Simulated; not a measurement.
`[CH3][W]([F])(=[S])=[S]` + `C#COC` → `C[O][W]([F])(=[S])=[S]` + `C#CC`  (formal exchange of groups at a W–C bond)

Gas-phase electronic energies from the program, PBE0-D4/def2-TZVP geometries. CBS: MP2 limit from def2 TZ/QZ plus the TZ coupled-cluster correction, frozen cores. This one scheme is used for every species. DFT in def2-TZVPP. B3LYP here is the variant with VWN-RPA as its local correlation; programs differ in this. def2 core potentials past Kr. For W outer-core shells are correlated without core-valence functions, which leaves a few kJ/mol of doubt a bond. Each species was taken in one conformer, which may not be the lowest.

`[CH3][W]([F])(=[S])=[S]`:

```xyz
8

C     1.016   -0.399   -0.224
W    -0.848    0.418    0.249
F    -0.618    1.889    1.345
S    -1.706    0.872   -1.630
S    -1.897   -1.177    1.159
H     1.511   -0.690    0.709
H     1.607    0.363   -0.741
H     0.934   -1.277   -0.867
```

`C#COC`:

```xyz
8

C    -1.005    1.826    0.062
C    -0.591    0.760    0.425
O    -0.159   -0.382    0.843
C     0.637   -1.104   -0.104
H    -1.379    2.771   -0.246
H     0.051   -1.314   -1.002
H     0.921   -2.032    0.387
H     1.525   -0.525   -0.365
```

`C[O][W]([F])(=[S])=[S]`:

Z-matrix (Å, degrees):
```
C
W 1 3.087
O 1 1.406 2 19.9
H 1 1.093 2 99.4 3 122.8
H 1 1.091 2 128.1 3 -1.6
H 1 1.093 2 98.7 3 -125.3
S 2 2.123 1 100.1 3 -123.1
F 2 1.854 1 126.2 3 2.0
S 2 2.123 1 99.3 3 126.4
```

`C#CC`:

```xyz
7

C    -1.220    0.121    1.178
C    -0.359    0.036    0.347
C     0.681   -0.067   -0.658
H    -1.983    0.196    1.916
H     0.266   -0.390   -1.616
H     1.172    0.897   -0.810
H     1.442   -0.791   -0.358
```

```csv
level,ΔE (kJ/mol)
revPBE-D4,-176.5
B3LYP-D4,-182.4
ωB97X-V,-179.1
PBE,-175.4
B3LYP,-181.7
r2SCANh,-181.6
CCSD/def2-TZVPP,-176.6
CCSD(T)/def2-TZVPP,-179.3
```

Task: What does CCSD(T)/CBS give? (Estimate.)

Result: Computed: -180.7 kJ/mol. The listed levels differ from it by 4.2, -1.7, 1.6, 5.3, -1.0, -0.9, 4.1, 1.4 kJ/mol.

Largest T1 diagnostic among the species: 0.022, so the coupled-cluster value is less sure than usual.

From r2SCAN to r2SCAN0 (25 % exact exchange), in def2-TZVPP and without D4, ΔE moves by +4.3 kJ/mol. Leaving LDA and LC-ωPBE aside and taking each functional with its dispersion term where it has one, the values, not all of them listed here, spread over 12.6 kJ/mol, from B97M-V to HSE06-D4.

CCSD(T)/CBS has its own doubt, a few kJ/mol and more with outer-core shells, so smaller differences from it don't rank the levels.

Wall-clock times of runs on species here (7 to 9 atoms): revPBE-D4/def2-TZVPP single point (4 runs), 0.6 to 2.2 s each; LC-wPBE/def2-TZVPP single point (4 runs), 0.75 to 5.5 s each; B3LYP-D4/def2-TZVPP single point (4 runs), 0.95 to 4.7 s each; wB97X-V/def2-TZVPP single point (4 runs), 2.1 to 13 s each; PBE0-D4/def2-TZVP relaxation (4 runs), 4.9 to 42 s each; CCSD(T)/def2-TZVPP single point (4 runs), 7 s to 5.9 min each. They ran on 2 to 8 threads of Arm Neoverse V1 or Arm Neoverse V2 (where recorded). Some hosts were shared with other jobs. The program was a development build.
